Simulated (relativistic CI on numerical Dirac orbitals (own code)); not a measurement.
Inner-shell lines of Md LXXXIX

Computed by Dirac-Coulomb-Breit CI, KLI orbitals optimised for each configuration, a model potential for QED, valence Slater integrals scaled by 0.9 (own radial code, finite nucleus).

CI space (outside the closed core 1s2 2s2): 2p⁶3s²3p, 2p⁵3s²3p3d, 2p⁵3s²3p4s, 2p⁵3s²3p4d, 2p⁵3s3p²4s, 2p⁶3s3p². Levels of other configurations are missing.

The table holds the strongest lines. The upper levels have an inner-shell vacancy. Auger decay, open to those above the ionisation limit, is not computed, and radiative decays to configurations outside the model are missing too. Absolute energies can be off by a few tenths of a per cent, and at this charge the scaling can make term splittings too narrow, so close lines can change order. LS names give the leading component, which can be well under half, for lower levels too. Brackets number the levels in order of energy.

```tsv
λ (Å)	Upper	Lower	A (s⁻¹)	gA (s⁻¹)
0.697187	2p⁵3s²3p3d ²D5/2 [47]	2p⁶3s²3p ²P°3/2 [3]	3.24e+15	1.94e+16
0.696911	2p⁵3s²3p3d ²P1/2 [24]	2p⁶3s²3p ²P°1/2 [1]	9.98e+15	2.00e+16
0.696685	2p⁵3s²3p3d ²D3/2 [25]	2p⁶3s²3p ²P°1/2 [1]	9.87e+15	3.95e+16
0.696225	2p⁵3s²3p3d ²D5/2 [49]	2p⁶3s²3p ²P°3/2 [3]	5.61e+15	3.36e+16
0.696024	2p⁵3s²3p3d ²P3/2 [50]	2p⁶3s²3p ²P°3/2 [3]	9.48e+15	3.79e+16
0.695854	2p⁵3s²3p3d ²S1/2 [51]	2p⁶3s²3p ²P°3/2 [3]	9.08e+15	1.82e+16
0.533281	2p⁵3s²3p4d ²P1/2 [74]	2p⁶3s²3p ²P°1/2 [1]	2.98e+15	5.96e+15
0.533253	2p⁵3s²3p4d ²D3/2 [75]	2p⁶3s²3p ²P°1/2 [1]	2.93e+15	1.17e+16
0.532975	2p⁵3s²3p4d ²D5/2 [135]	2p⁶3s²3p ²P°3/2 [3]	1.25e+15	7.49e+15
0.532871	2p⁵3s²3p4d ²P3/2 [136]	2p⁶3s²3p ²P°3/2 [3]	1.85e+15	7.40e+15
0.532592	2p⁵3s²3p4d ²D5/2 [142]	2p⁶3s²3p ²P°3/2 [3]	1.22e+15	7.30e+15
0.524643	2p⁵3s²3p3d ²D3/2 [77]	2p⁶3s²3p ²P°1/2 [1]	5.71e+15	2.28e+16
0.523972	2p⁵3s²3p3d ²P1/2 [78]	2p⁶3s²3p ²P°1/2 [1]	7.23e+15	1.45e+16
0.523934	2p⁵3s²3p3d ²P3/2 [148]	2p⁶3s²3p ²P°3/2 [3]	6.73e+15	2.69e+16
0.523774	2p⁵3s²3p3d ²D5/2 [149]	2p⁶3s²3p ²P°3/2 [3]	7.06e+15	4.24e+16
0.523747	2p⁵3s²3p3d ⁴P1/2 [150]	2p⁶3s²3p ²P°3/2 [3]	7.24e+15	1.45e+16
0.523093	2p⁵3s²3p3d ²D3/2 [79]	2p⁶3s²3p ²P°1/2 [1]	1.50e+15	6.01e+15
0.422853	2p⁵3s²3p4d ²D3/2 [185]	2p⁶3s²3p ²P°1/2 [1]	1.55e+15	6.19e+15
0.422312	2p⁵3s²3p4d ²P3/2 [215]	2p⁶3s²3p ²P°3/2 [3]	2.30e+15	9.19e+15
0.422255	2p⁵3s²3p4d ²D5/2 [216]	2p⁶3s²3p ²P°3/2 [3]	2.50e+15	1.50e+16
```

Run time: the calculation behind this took 0.68 s (wall time) on one thread (processor not recorded).
